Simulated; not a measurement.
A nudged elastic band was laid between two geometries of H3InOS2 (7 atoms, charge 0, multiplicity 1).

Method: RKS CAM-B3LYP-D4/def2-SVP.

```yaml
movable_images: 7
climbing_image: yes
spring: 5.0 eV/Å²
optimiser: quadratic models (default)
start_path: through a guess of the saddle point
force_threshold: 0.05 eV/Å
iteration_limit: 60
end_points: relaxed
```

First end point:

```xyz
7
Properties=species:S:1:pos:R:3
O -1.844 0.558 -0.500
In -0.025 -0.074 -0.023
S 1.399 1.611 0.883
S 0.607 -2.354 -0.380
H -2.422 -0.120 -0.871
H 0.432 2.549 0.785
H 1.852 -2.170 0.107
```

Last end point:

```xyz
7
Properties=species:S:1:pos:R:3
O -1.937 0.000 -0.676
In -0.062 -0.264 -0.083
S 1.232 1.539 0.824
S 0.794 -2.472 -0.339
H -2.274 0.897 -0.562
H 0.241 2.444 0.679
H 2.007 -2.144 0.157
```

Task: Which bonds break or form, and what moves?

Result: No bond is made or broken. The dihedral H5–O1–In2–S3 goes from 180 to 0°.

Task: Give the energies along the band, and the barrier.

Result: The forces met the threshold. The highest image is number 5 of 0 to 8, 0.099 eV above the first end and 0.056 eV above the last; the last end lies 0.043 eV above the first. A vibrational analysis at the climbing image gives one clearly imaginary mode, 237i cm⁻¹: a first-order saddle point.

```json
{"image": "0", "path coordinate (Å)": "0.00", "energy (eV)": "0.000", "dihedral H5–O1–In2–S3 (°)": "180"}
{"image": "1", "path coordinate (Å)": "0.21", "energy (eV)": "0.008", "dihedral H5–O1–In2–S3 (°)": "-163"}
{"image": "2", "path coordinate (Å)": "0.41", "energy (eV)": "0.033", "dihedral H5–O1–In2–S3 (°)": "-144"}
{"image": "3", "path coordinate (Å)": "0.62", "energy (eV)": "0.065", "dihedral H5–O1–In2–S3 (°)": "-125"}
{"image": "4", "path coordinate (Å)": "0.83", "energy (eV)": "0.090", "dihedral H5–O1–In2–S3 (°)": "-105"}
{"image": "5", "path coordinate (Å)": "1.04", "energy (eV)": "0.099", "dihedral H5–O1–In2–S3 (°)": "-85"}
{"image": "6", "path coordinate (Å)": "1.34", "energy (eV)": "0.082", "dihedral H5–O1–In2–S3 (°)": "-55"}
{"image": "7", "path coordinate (Å)": "1.65", "energy (eV)": "0.054", "dihedral H5–O1–In2–S3 (°)": "-25"}
{"image": "8", "path coordinate (Å)": "1.95", "energy (eV)": "0.043", "dihedral H5–O1–In2–S3 (°)": "0"}
```

Task: What is the geometry of the highest image?

Result: 
```xyz
7
Properties=species:S:1:pos:R:3
O -1.762 0.356 -0.952
In -0.014 -0.153 -0.141
S 1.262 1.537 0.972
S 0.744 -2.396 -0.429
H -2.503 0.344 -0.334
H 0.358 2.494 0.676
H 1.915 -2.182 0.208
```

Task: What are the harmonic wavenumbers there?

Result: 237i, 81, 113, 126, 205, 238, 340, 380, 608, 674, 701, 748, 2714, 2715, 3874 cm⁻¹.

Time of the run: 2.1 min on 2 threads of Intel(R) Xeon(R) Platinum 8375C CPU @ 2.90GHz (Ice Lake) (shared host), peak memory 0.26 GiB.
